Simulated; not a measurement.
C3H9BO can be A, `BOC(C)C`, or B, `CBCOC`.

Gas-phase electronic energies from the program, PBE0-D4/def2-TZVP geometries. CBS: MP2 limit from def2 TZ/QZ plus the TZ coupled-cluster correction, frozen cores. DFT in def2-TZVPP. B3LYP here is the variant with VWN-RPA as its local correlation; programs differ in this. One conformer a species, not always the lowest.

A:

```xyz
14

B     0.230    1.746    1.390
O    -0.432    0.750    0.790
C     0.184   -0.112   -0.170
C     0.153   -1.524    0.371
C    -0.558    0.029   -1.480
H     1.389    1.948    1.132
H    -0.380    2.409    2.178
H     1.225    0.211   -0.298
H     0.613   -2.213   -0.340
H     0.696   -1.590    1.316
H    -0.878   -1.841    0.543
H    -1.606   -0.252   -1.353
H    -0.115   -0.619   -2.239
H    -0.518    1.059   -1.840
```

B:

```xyz
14

C    -0.495    1.974   -0.911
B    -0.487    1.313    0.491
C    -0.058   -0.162    0.747
O     0.290   -0.875   -0.412
C     0.661   -2.197   -0.145
H     0.475    2.492   -0.994
H    -1.253    2.751   -1.032
H    -0.536    1.261   -1.736
H    -0.778    1.945    1.472
H     0.775   -0.163    1.477
H    -0.884   -0.667    1.288
H     0.912   -2.671   -1.094
H    -0.158   -2.758    0.329
H     1.536   -2.244    0.519
```

Task: Which isomer does CCSD(T)/CBS put lower? Give the gap. (Best estimate.)

Result: The calculation gave: A, by 39.2 kcal/mol.

Task: Give E(B) − E(A) in kcal/mol with B3LYP, PBE0-D4, CCSD(T)/def2-TZVPP, PBE-D4, ωB97M-V, B2PLYP, CCSD/def2-TZVPP. (An estimate is asked.)

Result: the program gave: B3LYP 36.4, PBE0-D4 36.1, CCSD(T)/def2-TZVPP 39.3, PBE-D4 35.5, ωB97M-V 37.5, B2PLYP 38.2, CCSD/def2-TZVPP 38.9. None reverses the order clearly.

Largest T1 diagnostic: 0.012.

In def2-TZVPP, CCSD(T) changes the Hartree–Fock value by +1.5 kcal/mol (the triples alone add +0.4 kcal/mol) and MP2 changes it by +2.6 kcal/mol.

Wall-clock times of runs on species here (14 atoms): PBE-D4/def2-TZVPP single point (2 runs), 2.2 to 2.3 s each; PBE0-D4/def2-TZVPP single point (2 runs), 2.4 to 2.9 s each; B97M-V/def2-TZVPP single point, 8.5 s; PBE0-D4/def2-TZVP relaxation (2 runs), 18 to 33 s each; PBE0-D4/def2-TZVP vibrational analysis, 2.8 min; CCSD(T)/def2-TZVPP single point (2 runs), 3.1 to 3.6 min each. They ran on 4 threads of Arm Neoverse V2 (where recorded). Some hosts were shared with other jobs. The program was a development build.
